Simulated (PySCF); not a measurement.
Here is a job for PySCF.
```python
from pyscf import gto, scf, mp

mol = gto.M(
    atom='''
C    -0.03158867    1.10849493    0.00618882
S     0.01982142   -0.69556393   -0.00388339
H    -1.06837494    1.46368151   -0.03291479
H     0.43481506    1.50121040    0.91770101
H     0.50594923    1.51316136   -0.85978488
''',
    basis='cc-pvdz',
    charge=-1,
    verbose=4,
)

mf = scf.RHF(mol)
mf.kernel()

pt = mp.MP2(mf)
pt.kernel()
print('E(MP2) = %.10f' % pt.e_tot)
```

What total energy does PySCF with MP2/cc-pVDZ give?

-437.4209 Eh

Estimate the SCF-reference HOMO-LUMO gap that MP2/cc-pVDZ returns for this input.

11.51 eV. The LUMO lies above zero, so it is unbound, and cc-pVDZ has no diffuse functions: the size of this gap is largely set by the basis and would shrink with diffuse functions.

Predict the SCF-reference Mulliken (on the basis functions themselves) charges in atom order from MP2/cc-pVDZ.

C1 -0.09, S2 -0.85, H3 -0.02, H4 -0.02, H5 -0.02

Give the nuclear repulsion energy, which depends only on the geometry and not on the method or basis.

48.2298 Eh
